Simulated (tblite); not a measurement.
Record of a relaxation.

Species: C₂H₆BF₃OSi.
Atom-mapped SMILES: `[F:1][C:2]([F:3])([F:4])[O:5][BH:6][CH2:7][SiH3:8]` (hydrogens: H9 on B6; H10, H11 on C7; H12, H13, H14 on Si8)

Computed with GFN2-xTB (tblite), gas phase: L-BFGS steps from a force-field or distance-geometry start until the largest atomic force falls under 0.01 eV/Å. 9 of its 175 geometries are shown.

Step 0: E = -778.1343 eV, largest atomic force 3.035 eV/Å
```
atom  x, y, z in Å  |  force x, y, z in eV/Å
F1      2.196    0.930    0.803    0.716  -1.233  -0.514
C2      2.549   -0.155    0.016   -0.878   0.553  -1.469
F3      3.758    0.174   -0.573   -1.765  -0.745   1.120
F4      2.717   -1.230    0.869    0.083   1.500  -1.054
O5      1.602   -0.389   -0.939    1.094  -0.539   2.779
B6      0.266   -0.672   -0.420   -0.075   1.016  -1.508
C7     -0.664    0.531    0.023    1.077  -0.003   0.841
Si8    -2.458    0.147   -0.267   -1.129  -0.412  -0.911
H9     -0.263   -1.639   -0.847    0.613  -0.087   0.335
H10    -0.392    1.446   -0.529    0.205  -0.304   0.380
H11    -0.569    0.769    1.104    0.191   0.082  -0.567
H12    -2.522   -0.618   -1.544   -0.142   0.174   0.338
H13    -3.232    1.374   -0.486    0.060  -0.013   0.159
H14    -2.991   -0.670    0.819   -0.049   0.011   0.072
```

Step 22: E = -778.9623 eV, largest atomic force 0.181 eV/Å
```
atom  x, y, z in Å  |  force x, y, z in eV/Å
F1      2.158    0.994    0.707   -0.119   0.130  -0.039
C2      2.549   -0.155    0.131   -0.024   0.148   0.084
F3      3.546    0.179   -0.700   -0.103  -0.026  -0.078
F4      3.120   -0.856    1.120   -0.043  -0.170   0.019
O5      1.614   -0.837   -0.478    0.045  -0.024  -0.018
B6      0.259   -0.695   -0.623   -0.021  -0.068   0.042
C7     -0.653    0.450   -0.050   -0.039  -0.073   0.018
Si8    -2.536    0.189   -0.310    0.059   0.026   0.011
H9     -0.177   -1.599   -1.225    0.062  -0.014  -0.073
H10    -0.348    1.417   -0.459   -0.025  -0.049  -0.007
H11    -0.463    0.543    1.023    0.007   0.084   0.006
H12    -2.796   -0.517   -1.575    0.039   0.080   0.122
H13    -3.222    1.493   -0.351    0.121  -0.118   0.035
H14    -3.051   -0.607    0.818    0.042   0.073  -0.123
```

Step 44: E = -778.9949 eV, largest atomic force 0.057 eV/Å
```
atom  x, y, z in Å  |  force x, y, z in eV/Å
F1      2.036    1.013    0.675    0.024  -0.008   0.007
C2      2.494   -0.133    0.147   -0.009  -0.053  -0.019
F3      3.492    0.223   -0.675   -0.003  -0.007   0.023
F4      3.061   -0.803    1.162   -0.009   0.043  -0.006
O5      1.617   -0.877   -0.480   -0.007   0.034   0.011
B6      0.264   -0.756   -0.635   -0.017   0.013   0.012
C7     -0.624    0.401   -0.054   -0.025  -0.004  -0.003
Si8    -2.506    0.192   -0.274    0.001   0.027  -0.001
H9     -0.153   -1.631   -1.294    0.027   0.021   0.017
H10    -0.329    1.335   -0.542    0.004  -0.045  -0.004
H11    -0.401    0.578    1.002    0.008  -0.015  -0.036
H12    -2.777   -0.445   -1.562   -0.029   0.006  -0.011
H13    -3.117    1.525   -0.253   -0.002  -0.014   0.021
H14    -3.060   -0.621    0.811    0.038   0.002  -0.011
```

Step 65: E = -779.0059 eV, largest atomic force 0.078 eV/Å
```
atom  x, y, z in Å  |  force x, y, z in eV/Å
F1      2.028    1.058    0.611    0.029   0.008   0.001
C2      2.488   -0.130    0.183   -0.009  -0.004  -0.004
F3      3.544    0.154   -0.592    0.003  -0.018   0.021
F4      2.972   -0.745    1.273    0.001   0.024  -0.002
O5      1.633   -0.888   -0.454   -0.007  -0.003   0.013
B6      0.283   -0.780   -0.649   -0.016  -0.010  -0.017
C7     -0.618    0.394   -0.141   -0.034   0.042   0.013
Si8    -2.508    0.186   -0.250   -0.044   0.017  -0.005
H9     -0.107   -1.676   -1.290   -0.024  -0.039  -0.040
H10    -0.351    1.280   -0.725   -0.009   0.010  -0.037
H11    -0.364    0.676    0.883    0.018  -0.008   0.029
H12    -2.944   -0.265   -1.573    0.076  -0.001  -0.017
H13    -3.086    1.513    0.000   -0.016  -0.053   0.037
H14    -2.969   -0.779    0.752    0.033   0.036   0.007
```

Step 87: E = -779.0329 eV, largest atomic force 0.094 eV/Å
```
atom  x, y, z in Å  |  force x, y, z in eV/Å
F1      2.124    1.136    0.369    0.019  -0.005   0.040
C2      2.455   -0.161    0.256   -0.015  -0.032   0.020
F3      3.644   -0.169   -0.359    0.023  -0.044  -0.010
F4      2.676   -0.601    1.505   -0.016   0.073   0.030
O5      1.599   -0.920   -0.380    0.028   0.041  -0.038
B6      0.277   -0.735   -0.682   -0.016  -0.059  -0.056
C7     -0.603    0.498   -0.295    0.004  -0.090  -0.027
Si8    -2.475    0.144   -0.159    0.061  -0.009  -0.010
H9     -0.115   -1.633   -1.324   -0.024   0.025  -0.012
H10    -0.487    1.224   -1.103   -0.018   0.082  -0.024
H11    -0.240    1.007    0.597   -0.044   0.018   0.038
H12    -3.035    0.076   -1.511   -0.008  -0.044   0.002
H13    -3.113    1.246    0.562    0.015   0.042   0.035
H14    -2.707   -1.112    0.554   -0.010   0.001   0.011
```

Step 109: E = -779.1446 eV, largest atomic force 0.332 eV/Å
```
atom  x, y, z in Å  |  force x, y, z in eV/Å
F1      2.406    1.097   -0.034    0.008  -0.179   0.107
C2      2.279   -0.199    0.320    0.017  -0.009   0.026
F3      3.526   -0.681    0.402   -0.215   0.082   0.082
F4      1.786   -0.188    1.580    0.146  -0.006  -0.298
O5      1.571   -0.912   -0.522    0.068   0.066   0.063
B6      0.318   -0.589   -0.995   -0.008  -0.008   0.009
C7     -0.538    0.592   -0.466   -0.021  -0.030   0.007
Si8    -2.304    0.020    0.017    0.028   0.086  -0.007
H9     -0.044   -1.339   -1.816    0.052   0.035  -0.017
H10    -0.683    1.344   -1.242   -0.004  -0.010  -0.027
H11    -0.081    1.108    0.378   -0.030   0.021  -0.021
H12    -3.108   -0.051   -1.208    0.018  -0.080   0.054
H13    -2.846    1.059    0.891   -0.047   0.026   0.047
H14    -2.280   -1.262    0.722   -0.012   0.005  -0.025
```

Step 130: E = -779.1985 eV, largest atomic force 0.196 eV/Å
```
atom  x, y, z in Å  |  force x, y, z in eV/Å
F1      2.739    0.879    0.138   -0.064  -0.008   0.014
C2      2.169   -0.323    0.339   -0.024  -0.036  -0.001
F3      3.158   -1.153    0.670    0.100  -0.044   0.033
F4      1.416   -0.189    1.447    0.024  -0.021   0.046
O5      1.526   -0.775   -0.706   -0.059   0.015  -0.023
B6      0.334   -0.285   -1.194    0.073   0.056  -0.035
C7     -0.551    0.778   -0.505    0.002   0.032  -0.059
Si8    -2.146   -0.103    0.111   -0.114   0.136   0.084
H9      0.021   -0.798   -2.195    0.061  -0.057  -0.054
H10    -0.874    1.536   -1.220   -0.098  -0.054   0.027
H11    -0.087    1.304    0.326   -0.039  -0.008   0.010
H12    -2.857   -0.662   -1.044    0.048  -0.013   0.061
H13    -2.978    0.923    0.746    0.008   0.035  -0.036
H14    -1.871   -1.132    1.114    0.081  -0.033  -0.069
```

Step 152: E = -779.2483 eV, largest atomic force 0.048 eV/Å
```
atom  x, y, z in Å  |  force x, y, z in eV/Å
F1      2.475    0.901    0.377   -0.003   0.010  -0.021
C2      2.012   -0.361    0.421   -0.025   0.004   0.014
F3      3.046   -1.123    0.784    0.027  -0.009  -0.001
F4      1.153   -0.388    1.458    0.007  -0.018   0.044
O5      1.503   -0.781   -0.707   -0.015   0.012  -0.019
B6      0.374   -0.275   -1.321    0.015  -0.015   0.001
C7     -0.546    0.803   -0.705    0.012   0.020   0.004
Si8    -2.001   -0.068    0.210   -0.006   0.011   0.004
H9      0.165   -0.818   -2.334   -0.008   0.022  -0.003
H10    -1.002    1.441   -1.461   -0.003  -0.016   0.011
H11    -0.059    1.453    0.021    0.001  -0.019  -0.019
H12    -2.888   -0.665   -0.790   -0.002  -0.007  -0.008
H13    -2.710    0.979    0.949    0.003   0.001  -0.012
H14    -1.521   -1.100    1.126   -0.002   0.004   0.006
```

Step 174: E = -779.2534 eV, largest atomic force 0.008 eV/Å
```
atom  x, y, z in Å  |  force x, y, z in eV/Å
F1      2.401    0.892    0.446   -0.001  -0.004  -0.002
C2      2.020   -0.398    0.413    0.001   0.001  -0.002
F3      3.112   -1.113    0.694   -0.003   0.002   0.003
F4      1.194   -0.554    1.466    0.003  -0.003  -0.001
O5      1.506   -0.773   -0.729    0.004   0.004   0.004
B6      0.377   -0.244   -1.322   -0.005  -0.001  -0.005
C7     -0.542    0.816   -0.676    0.005  -0.004   0.002
Si8    -2.016   -0.057    0.203   -0.007  -0.004   0.001
H9      0.167   -0.743   -2.358    0.000   0.000  -0.001
H10    -0.988    1.476   -1.418    0.000   0.004  -0.001
H11    -0.055    1.442    0.070    0.000   0.003   0.001
H12    -2.785   -0.809   -0.790    0.003   0.002   0.005
H13    -2.843    1.014    0.766    0.002  -0.002  -0.002
H14    -1.548   -0.949    1.262   -0.001   0.003  -0.004
```

**Question.** Summarise the path.

**Answer.** The energy falls by 1.1191 eV from step 0 to step 174; nine tenths of that is first reached at step 109. It rises by more than 0.2 meV at steps 106 and 129. The largest force goes from 3.035 to 0.008 eV/Å. Among the bonds O5–B6 changes most, from 1.461 to 1.380 Å; the atoms move by 1.212 Å rms after alignment.

**Question.** Follow the three bonds and two angles with the largest change from start to end.

**Answer.** 
| step | E above end (eV) | largest force (eV/Å) | O5–B6 (Å) | C7–Si8 (Å) | C2–O5 (Å) | C2–O5–B6 (°) | C7–B6–H9 (°) |
| --- | --- | --- | --- | --- | --- | --- | --- |
| 0 | 1.1191 | 3.035 | 1.461 | 1.857 | 1.365 | 114.7 | 117.4 |
| 8 | 0.5320 | 0.387 | 1.397 | 1.908 | 1.295 | 126.5 | 124.8 |
| 15 | 0.3670 | 0.447 | 1.370 | 1.909 | 1.304 | 134.5 | 123.7 |
| 23 | 0.2856 | 0.201 | 1.371 | 1.916 | 1.307 | 134.0 | 122.4 |
| 30 | 0.2698 | 0.080 | 1.365 | 1.906 | 1.307 | 133.7 | 123.9 |
| 38 | 0.2612 | 0.061 | 1.367 | 1.903 | 1.309 | 132.7 | 123.8 |
| 45 | 0.2579 | 0.067 | 1.367 | 1.905 | 1.311 | 131.7 | 123.9 |
| 53 | 0.2542 | 0.047 | 1.367 | 1.904 | 1.309 | 132.2 | 124.5 |
| 61 | 0.2515 | 0.092 | 1.369 | 1.905 | 1.309 | 132.0 | 124.6 |
| 68 | 0.2449 | 0.128 | 1.369 | 1.905 | 1.308 | 132.4 | 124.5 |
| 76 | 0.2313 | 0.083 | 1.370 | 1.906 | 1.308 | 132.6 | 123.5 |
| 83 | 0.2250 | 0.067 | 1.369 | 1.907 | 1.308 | 132.5 | 123.9 |
| 91 | 0.2148 | 0.110 | 1.371 | 1.912 | 1.309 | 130.9 | 122.4 |
| 98 | 0.1913 | 0.162 | 1.372 | 1.913 | 1.307 | 129.7 | 123.0 |
| 106 | 0.1526 | 1.079 | 1.371 | 1.922 | 1.314 | 125.0 | 124.0 |
| 113 | 0.0951 | 0.100 | 1.377 | 1.915 | 1.308 | 126.1 | 124.4 |
| 121 | 0.0830 | 0.072 | 1.377 | 1.919 | 1.309 | 126.0 | 123.4 |
| 129 | 0.0736 | 0.583 | 1.379 | 1.912 | 1.303 | 125.7 | 121.9 |
| 136 | 0.0297 | 0.208 | 1.375 | 1.921 | 1.303 | 126.6 | 122.0 |
| 144 | 0.0169 | 0.112 | 1.378 | 1.926 | 1.305 | 126.6 | 124.5 |
| 151 | 0.0052 | 0.070 | 1.381 | 1.926 | 1.306 | 125.9 | 124.3 |
| 159 | 0.0042 | 0.020 | 1.381 | 1.927 | 1.307 | 126.0 | 124.1 |
| 166 | 0.0022 | 0.058 | 1.380 | 1.924 | 1.307 | 126.5 | 124.2 |
| 174 | 0.0000 | 0.008 | 1.380 | 1.925 | 1.307 | 125.9 | 123.8 |

What follows is the cost of the whole relaxation. On one thread, Arm Neoverse V1 (aarch64) (shared host), this took 1.1 s of wall time.
